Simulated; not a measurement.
Reactions of CH4FNTe (`NC(F)[TeH]`).

Isolated molecules relaxed with PBE0-D4/def2-TZVP; ΔE leaves out vibrations. CCSD(T)/CBS adds triple-zeta CCSD(T) − MP2 to the extrapolated MP2 energy (def2 sets, frozen cores). This one scheme is used for every species. Functionals use def2-TZVPP. def2 core potentials past Kr. For Ge, Se, Te outer-core shells are correlated without core-valence functions, which leaves a few kJ/mol of doubt a bond. Scalar relativity is left out up to krypton. Each species was taken in one conformer, which may not be the lowest.

| reaction | CCSD/CBS(def2) (kcal/mol) | ωB97X-V (kcal/mol) | PBE0-D4 (kcal/mol) | HF/CBS(def2) (kcal/mol) |
| --- | --- | --- | --- | --- |
| `NC(F)[TeH]` + H₂Se → `NC(F)[SeH]` + H₂Te | 0.1 | -1.0 | -0.4 | -1.8 |
| `NC(F)[TeH]` + `O=[C](S)[AlH][OH]` → `O=C(S)[TeH]` + `N[CH](F)[AlH][OH]` | -3.9 | -4.4 | -4.6 | -2.6 |
| `NC(F)[TeH]` + `C[O][GeH3]` → `[GeH3][O]C[TeH]` + `NCF` | -6.4 | -5.5 | -5.2 | -7.0 |
| `NC(F)[TeH]` + `COCF` → `COC(F)[TeH]` + `NCF` | -1.9 | -2.1 | -1.2 | -1.5 |
| `NC(F)[TeH]` + `C[SiH2][SiH2][SeH]` → `[SeH][SiH2][TeH]` + `C[SiH2]C(N)F` | -22.9 | -22.2 | -20.3 | -24.8 |
| `NC(F)[TeH]` + `CBS` → `CB(S)C(N)F` + H₂Te | -12.7 | -14.0 | -13.0 | -12.8 |
| `NC(F)[TeH]` + `CBN` → `CB(N)[TeH]` + `NCF` | -26.7 | -25.6 | -25.8 | -27.4 |
| `NC(F)[TeH]` + H₂S → `FC(S)[TeH]` + NH₃ | 0.4 | 1.6 | 1.7 | 3.6 |
| `NC(F)[TeH]` + `[SiH3][SeH]` → `[SeH][SiH2][TeH]` + `NCF` | -29.8 | -28.8 | -29.8 | -30.9 |
| `NC(F)[TeH]` + `O=C[BH][GeH3]` → `O=CB[TeH]` + `N[CH](F)[GeH3]` | -26.7 | -25.7 | -24.9 | -28.8 |

Give the CCSD(T)/CBS values in the same order. (Best estimate.)

The calculation gave: 0.4, -4.1, -6.1, -1.9, -22.2, -12.3, -26.3, 0.0, -29.2, -26.1 kcal/mol.

Largest T1 diagnostic: 0.018, for `O=C[BH][GeH3]`.

Wall times of runs on species here (3 to 13 atoms): PBE0-D4/def2-TZVPP single point (26 runs), 0.25 to 7.5 s each on 2 to 4 threads, plus one NVIDIA H100 GPU for one of the runs; PBE0-D4/def2-TZVP vibrational analysis (19 runs), 1.5 s to 3 min each on 2 to 4 threads. They ran on various AMD EPYC, Arm Neoverse and Intel Xeon processors (where recorded). Some hosts and some GPUs were shared with other jobs. The program was a development build.
